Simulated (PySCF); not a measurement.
NMR parameters of (Cl2Ga-mu-SH)3

(Cl2Ga-mu-SH)3, Cl6Ga3H3S3, point group C1.

Bonds: Ga1-Cl2 2.149 Å, Ga1-Cl3 2.134 Å, Ga1-S4 2.366 Å, Ga1-S12 2.364 Å, S4-Ga5 2.367 Å, Ga5-Cl6 2.148 Å, Ga5-Cl7 2.133 Å, Ga5-S8 2.356 Å, S8-Ga9 2.359 Å, Ga9-Cl10 2.147 Å, Ga9-Cl11 2.132 Å, Ga9-S12 2.365 Å. S4 carries H13; S8 carries H14; S12 carries H15.

GIAO calculations in PySCF on the PBE0-D3(BJ)/def2-SVP structure: isolated species, non-relativistic, equivalent atoms averaged; basis pcSseg-1 (pcSseg-2 on Ga).

Problem. Give the isotropic shieldings (ppm) with B3LYP, PBE, PBE0.

Solution. 
```csv
atoms,environment,B3LYP,PBE,PBE0
Ga1/Ga5/Ga9,"Ga bonded to 2 Cl, 2 S",1428,1389,1459
Cl2/Cl3/Cl6/Cl7/Cl10/Cl11,chlorine bonded to Ga,846,810,870
S4/S8/S12,"sulfur bonded to 2 Ga, H",609,600,640
H13/H14/H15,hydrogen on a sulfur bonded to 2 Ga,29.21,28.80,28.90
HOMO–LUMO gap (eV),–,6.44,4.70,7.01
```

Problem. And the chemical shifts, against references computed in the same way?

Solution. 
| atoms | nucleus, reference | B3LYP | PBE | PBE0 |
| --- | --- | --- | --- | --- |
| Ga1/Ga5/Ga9 | $^{71}$Ga, [Ga(H2O)6]3+ | 371 | 358 | 358 |
| Cl2/Cl3/Cl6/Cl7/Cl10/Cl11 | $^{35}$Cl, HCl | 84 | 124 | 73 |
| S4/S8/S12 | $^{33}$S, CS2 | -123 | -109 | -144 |
| H13/H14/H15 | $^{1}$H, TMS | 2.17 | 2.40 | 2.37 |

Problem. Which part of the shielding of Ga1/Ga5/Ga9 depends on the functional?

Solution. Diamagnetic: B3LYP 2644, PBE 2645, PBE0 2645 ppm; paramagnetic: B3LYP -1217, PBE -1256, PBE0 -1186 ppm. The diamagnetic part, set mainly by inner electrons, hardly moves; the paramagnetic part goes with low-lying magnetically allowed excitations and carries the spread.

Relativistic effects, spin–orbit coupling among them, are left out; they matter for Ga and for the light atoms bonded to it. The averaged Cl atoms aren't alike in the static structure (σ from 837 to 854 ppm); the average presumes fast exchange among these sites.

Wall-clock times with 15 atoms in the input: PBE/pcSseg-1 Ga:pcSseg-2 NMR shielding, 71 s; B3LYP/pcSseg-1 Ga:pcSseg-2 NMR shielding, 84 s; PBE0/pcSseg-1 Ga:pcSseg-2 NMR shielding, 1.7 min. They ran on 2 threads of AMD EPYC 9R45. Each time covers all that its run computed. The hosts were shared, so the times are rough.
